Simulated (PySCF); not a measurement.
**Core levels of `F[Te@OH21](F)(F)(F)(F)F`, F6Te**

Atom-mapped SMILES (the numbers label the heavy atoms): `[F:1][Te@OH21:2]([F:3])([F:4])([F:5])([F:6])[F:7]`.

[PySCF integrals, density fitting: core levels; PBE0/pcJ-2 (dyall-v3z on Te), isolated molecule, Gaussian nuclear model, structure from PBE0-D3(BJ)/def2-SVP]

Spinor energies are not binding energies: they lack relaxation and carry the functional's self-interaction error, while the splittings of deep shells compare well with spectra.

Q: List the spinor energies −ε of Te2 between 25 eV and 9 keV with their spin–orbit splittings (spin–orbit X2C-1e with SNSO screening).

A: 
| shell | −ε (eV) | splitting (eV) |
| --- | --- | --- |
| 2s | 4886.6 |  |
| 2p1/2 | 4575.4 | 274.05 |
| 2p3/2 | 4301.4 |  |
| 3s | 988.1 |  |
| 3p1/2 | 860.0 | 51.62 |
| 3p3/2 | 808.4 |  |
| 3d3/2 | 583.0 | 10.64 |
| 3d5/2 | 572.4 |  |
| 4s | 177.84 |  |
| 4p1/2 | 133.25 | 9.83 |
| 4p3/2 | 123.42 |  |
| 4d3/2 | 51.83 | 1.50 |
| 4d5/2 | 50.33 |  |
| 5s | 29.02 |  |

Q: What binding energies does ΔSCF with one localised hole give?

A: 
```
atom   line  binding energy (eV)  −ε less binding energy (eV)  partner line (eV)
 Te2  3d5/2               584.65                       -12.28       3d3/2 595.29
 Te2  4d5/2                54.55                        -4.22        4d3/2 56.05
```

−ε falls short of the binding energy where the functional's self-interaction lifts the orbital by more than relaxation lowers the ion. The partner line adds the orbital splitting. Absolute values are off by a few eV, shifts between compounds are better.

Run time: the PySCF run behind this (7 atoms in its input) took 8.5 min (wall time) on 2 threads of Arm Neoverse V2, with a peak memory of 2.7 GiB. The host was shared, so the time is rough.
